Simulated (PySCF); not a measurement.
PySCF was given this input:
```python
from pyscf import gto, scf, dft

mol = gto.Mole()
mol.atom = '''
    Ge    0.00221417   -0.00954082    0.99795171
    I     1.09983252   -1.87992098   -0.32171048
    I    -1.10116938    1.88568147   -0.28082640
'''
mol.basis = 'def2-svpd'
mol.ecp = {'I': 'def2-svpd'}
mol.charge = 1
mol.spin = 1
mol.verbose = 4
mol.build()

mf = dft.UKS(mol)
mf.xc = 'b97m_v'
mf.kernel()
```

### Question
Predict the Mulliken (on the basis functions themselves) charges in atom order from B97M-V/def2-SVPD (PySCF).

### Answer
Ge1 0.71, I2 0.14, I3 0.14

### Question
What total energy does B97M-V/def2-SVPD give?

### Answer
-2671.4826 Eh

### Question
What nuclear repulsion energy does B97M-V/def2-SVPD give?

### Answer
409.3455 Eh

### Question
Predict the <S^2> from B97M-V/def2-SVPD.

### Answer
0.758

### Question
Give the number of basis functions at the level B97M-V/def2-SVPD.

### Answer
108

### Question
What HOMO energy does B97M-V/def2-SVPD give?

### Answer
-12.03 eV

These values belong to the state on which the SCF converged, which isn't shown to be the lowest.
